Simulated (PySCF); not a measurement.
Positional isomers: propene hydroxy+silyl. Gas-phase values, no solvent. One relaxed conformer stands for each flexible species; it need not be the lowest. Strings in code marks are SMILES.

The four lowest singlet excitations (Tamm–Dancoff). All values below come from PySCF with PBE-D3(BJ)/def2-TZVP // PBE0-D3(BJ)/def2-TZVP. Excitations are Tamm–Dancoff values on a coarser integration grid. The basis has no diffuse functions, so Rydberg states are missing or too high.

| state | energy (eV) | wavelength (nm) | oscillator strength |
|---|---|---|---|
| S1 | 5.22 | 237 | 0.000 |
| S2 | 5.92 | 210 | 0.000 |
| S3 | 6.21 | 200 | 0.002 |
| S4 | 6.69 | 185 | 0.217 |

**Question.** Identify which member gives these states.
(A) `C=C([SiH3])CO` (Si–C–C–O torsion -45°, C–C–O–H torsion -59°)
(B) `O/C=C\C[SiH3]` (H–O–C–C torsion 4°, C–C–C–Si torsion -89°)
(C) `C=C[C@@H](O)[SiH3]` (C–C–C–Si torsion 120°, Si–C–O–H torsion -66°)
(D) `C/C([SiH3])=C\O` (C–C–O–H torsion 180°)

**Answer.** D, `C/C([SiH3])=C\O` (C–C–O–H torsion 180°)
